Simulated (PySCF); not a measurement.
Compound: C₄H₇P₃Si.
Structure used (GFN2-xTB), in Å, numbered top down from 1:
```xyz
15
C4H7P3Si angstrom
C     -2.7256   -1.0003    0.3925
C     -1.5135   -0.1700    0.0343
P     -1.8818    1.3478   -0.7403
C     -0.3580    2.0903   -1.0791
P      1.2992    1.6691   -0.8221
C      1.3006    0.1276   -0.0180
Si     3.0425   -0.5247    0.3938
P      0.0007   -0.9146    0.4769
H     -3.4652   -0.4041    0.9269
H     -3.2050   -1.3845   -0.5093
H     -2.4428   -1.8488    1.0160
H     -0.4691    3.0540   -1.5748
H      3.6777    0.3969    1.3401
H      2.9062   -1.8574    0.9820
H      3.8297   -0.5733   -0.8408
```

Computed with TDDFT PBE0/def2-SVPD, vertical, gas phase, core orbitals frozen in the response in PySCF 2.14.0, density-fitted response routines.

Orbital energies (eV): HOMO-3 -7.69, HOMO-2 -7.41, HOMO-1 -7.35, HOMO -7.32, LUMO -2.68, LUMO+1 -2.48, LUMO+2 0.27.

Computed singlets:

```
state  E (eV)       f
   S1    3.35  0.0017
   S2    3.47   0.013
   S3    3.58  0.0017
   S4    3.65  0.0073
   S5    3.66  0.0052
   S6    4.15   0.030
   S7    4.73   0.358
   S8    4.76   0.195
```

Task: Assign a leading configuration to S1, S2, S3 and S5 and set E beside the orbital difference Δε.

Result: 

```tsv
state	leading configuration	weight	Δε (eV)	E (eV)	E − Δε (eV)	f	other configurations
S1	HOMO→LUMO	0.89	4.63	3.35	-1.28	0.0017	–
S2	HOMO-2→LUMO	0.81	4.73	3.47	-1.26	0.013	H→L+1 (8%)
S3	HOMO→LUMO+1	0.84	4.84	3.58	-1.26	0.0017	H-2→L (10%)
S5	HOMO-2→LUMO+1	0.92	4.93	3.66	-1.27	0.0052	–
```

E − Δε runs from -1.28 to -1.26 eV. Among themselves, these states come in the order of their orbital differences.

H and L stand for HOMO and LUMO. The other states: S4 3.65 eV, f 0.0073, H-1→L (40%), H-1→L+1 (22%), H-3→L+1 (18%); S6 4.15 eV, f 0.030, H-1→L+1 (34%), H-1→L (32%), H-3→L (25%); S7 4.73 eV, f 0.358, H-3→L (37%), H-1→L+1 (34%), H-3→L+1 (15%); S8 4.76 eV, f 0.195, H-3→L+1 (58%), H-3→L (17%), H-1→L (13%).

Triplets, Tamm–Dancoff:

```tsv
state	E (eV)	λ (nm)	main configurations (H = HOMO, L = LUMO)
T1	2.56	484.3	H-1→L (40%), H-1→L+1 (29%), H-3→L (15%)
T2	2.84	437.3	H→L (50%), H-2→L (26%), H→L+1 (16%)
T3	2.97	416.8	H-2→L (50%), H→L (28%), H-2→L+1 (15%)
```

Summed over the main configurations (up to three a state, each over 8%) of all 8 singlets, the electron leaves HOMO-2 with weight 1.83, HOMO with weight 1.81, HOMO-1 with weight 1.74 and HOMO-3 with weight 1.70.

Timing: the TDDFT PBE0/def2-SVPD run behind this (15 atoms in its input) took 46 s on one thread of Arm Neoverse V1, with a peak memory of 0.94 GiB. The host was shared with other jobs.
